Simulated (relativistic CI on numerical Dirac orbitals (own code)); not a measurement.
**Inner-shell lines of Lv XCVI**

Method of calculation: Dirac-Coulomb-Breit CI, orbitals from a KLI potential per configuration, model QED (radiative potential, 1s self-energy scaled to tabulated hydrogen-like ionisation energies up to Z = 110 and extrapolated), valence Slater integrals scaled by 0.85 (own radial code, finite nucleus).

CI space (outside the closed core 1s2 2p6 3s2 3p6): 2s2.3d3, 2s.3d3.4p. Levels of other configurations are missing.

The table holds the strongest lines. The upper levels have an inner-shell vacancy. Auger decay, open to those above the ionisation limit, is not computed, and radiative decays to configurations outside the model are missing too. Absolute energies can be off by a few tenths of a per cent, and at this charge the scaling can make term splittings too narrow, so close lines can change order. LS names give the leading component, which can be well under half, for lower levels too. Brackets number the levels in order of energy.

| E (eV) | Upper | Lower | A (s⁻¹) | gA (s⁻¹) |
| --- | --- | --- | --- | --- |
| 42707.0 | 2s.3d3.4p 2F°_5/2 [20] | 2s2.3d3 2D_3/2 [1] | 1.39e+15 | 8.37e+15 |
| 42717.6 | 2s.3d3.4p 2H°_11/2 [26] | 2s2.3d3 2H_9/2 [3] | 1.39e+15 | 1.67e+16 |
| 42718.1 | 2s.3d3.4p 4G°_9/2 [28] | 2s2.3d3 2G_7/2 [5] | 1.05e+15 | 1.05e+16 |
| 42721.6 | 2s.3d3.4p 6G°_7/2 [24] | 2s2.3d3 4F_5/2 [2] | 1.31e+15 | 1.05e+16 |
| 42723.3 | 2s.3d3.4p 2F°_7/2 [43] | 2s2.3d3 2D_5/2 [7] | 1.39e+15 | 1.11e+16 |
| 42728.9 | 2s.3d3.4p 2G°_9/2 [31] | 2s2.3d3 2H_9/2 [3] | 8.07e+14 | 8.07e+15 |
| 42734.2 | 2s.3d3.4p 2I°_13/2 [51] | 2s2.3d3 2H_11/2 [10] | 1.39e+15 | 1.95e+16 |
| 42735.9 | 2s.3d3.4p 4G°_11/2 [49] | 2s2.3d3 4F_9/2 [9] | 1.34e+15 | 1.61e+16 |
| 42737.9 | 2s.3d3.4p 4G°_9/2 [47] | 2s2.3d3 4F_7/2 [8] | 1.19e+15 | 1.19e+16 |
| 42741.1 | 2s.3d3.4p 2G°_9/2 [63] | 2s2.3d3 2F_7/2 [14] | 1.17e+15 | 1.17e+16 |
| 42741.5 | 2s.3d3.4p 2D°_3/2 [45] | 2s2.3d3 2D_5/2 [7] | 1.39e+15 | 5.55e+15 |
| 42741.9 | 2s.3d3.4p 6D°_9/2 [50] | 2s2.3d3 4F_9/2 [9] | 6.72e+14 | 6.72e+15 |
| 42742.1 | 2s.3d3.4p 4G°_11/2 [53] | 2s2.3d3 2H_11/2 [10] | 7.45e+14 | 8.94e+15 |
| 42744.5 | 2s.3d3.4p 2F°_7/2 [69] | 2s2.3d3 2F_5/2 [15] | 6.94e+14 | 5.55e+15 |
| 42744.8 | 2s.3d3.4p 4D°_7/2 [59] | 2s2.3d3 4P_5/2 [12] | 8.43e+14 | 6.74e+15 |
| 42744.9 | 2s.3d3.4p 4F°_5/2 [55] | 2s2.3d3 4P_3/2 [11] | 1.34e+15 | 8.05e+15 |
| 42745.0 | 2s.3d3.4p 2F°_5/2 [40] | 2s2.3d3 2G_7/2 [5] | 1.24e+15 | 7.44e+15 |
| 42746.8 | 2s.3d3.4p 2F°_5/2 [78] | 2s2.3d3 2D_3/2 [16] | 1.39e+15 | 8.32e+15 |
| 42749.1 | 2s.3d3.4p 2G°_7/2 [41] | 2s2.3d3 2H_9/2 [3] | 9.22e+14 | 7.38e+15 |
| 42756.4 | 2s.3d3.4p 4G°_11/2 [89] | 2s2.3d3 4F_9/2 [17] | 1.40e+15 | 1.68e+16 |
| 42757.4 | 2s.3d3.4p 4F°_9/2 [90] | 2s2.3d3 4F_9/2 [17] | 7.15e+14 | 7.15e+15 |
| 42762.7 | 2s.3d3.4p 2F°_7/2 [96] | 2s2.3d3 2D_5/2 [19] | 1.40e+15 | 1.12e+16 |
| 42764.2 | 2s.3d3.4p 4I°_9/2 [60] | 2s2.3d3 4F_9/2 [9] | 6.04e+14 | 6.04e+15 |
| 42765.3 | 2s.3d3.4p 2I°_11/2 [67] | 2s2.3d3 2H_11/2 [10] | 6.55e+14 | 7.87e+15 |
| 42765.6 | 2s.3d3.4p 2D°_5/2 [93] | 2s2.3d3 2P_3/2 [18] | 1.40e+15 | 8.39e+15 |
| 42767.3 | 2s.3d3.4p 4D°_7/2 [62] | 2s2.3d3 4F_9/2 [9] | 9.63e+14 | 7.70e+15 |
| 42769.8 | 2s.3d3.4p 2G°_9/2 [71] | 2s2.3d3 2H_11/2 [10] | 1.30e+15 | 1.30e+16 |
| 42780.4 | 2s.3d3.4p 2D°_3/2 [99] | 2s2.3d3 2D_5/2 [19] | 1.40e+15 | 5.60e+15 |
| 42786.0 | 2s.3d3.4p 2F°_7/2 [91] | 2s2.3d3 4F_9/2 [17] | 1.40e+15 | 1.12e+16 |
| 42788.7 | 2s.3d3.4p 2G°_9/2 [92] | 2s2.3d3 4F_9/2 [17] | 6.85e+14 | 6.85e+15 |
| 44105.0 | 2s.3d3.4p 2H°_9/2 [132] | 2s2.3d3 2G_7/2 [5] | 5.44e+14 | 5.44e+15 |
| 44106.8 | 2s.3d3.4p 2H°_11/2 [126] | 2s2.3d3 2H_9/2 [3] | 5.36e+14 | 6.43e+15 |
| 44125.5 | 2s.3d3.4p 4G°_11/2 [166] | 2s2.3d3 4F_9/2 [9] | 4.84e+14 | 5.81e+15 |
| 44129.3 | 2s.3d3.4p 2I°_13/2 [184] | 2s2.3d3 2H_11/2 [10] | 5.52e+14 | 7.73e+15 |
| 44146.1 | 2s.3d3.4p 4G°_11/2 [214] | 2s2.3d3 4F_9/2 [17] | 5.42e+14 | 6.51e+15 |

Cost: the run behind this took 0.43 s on one thread (processor not recorded).
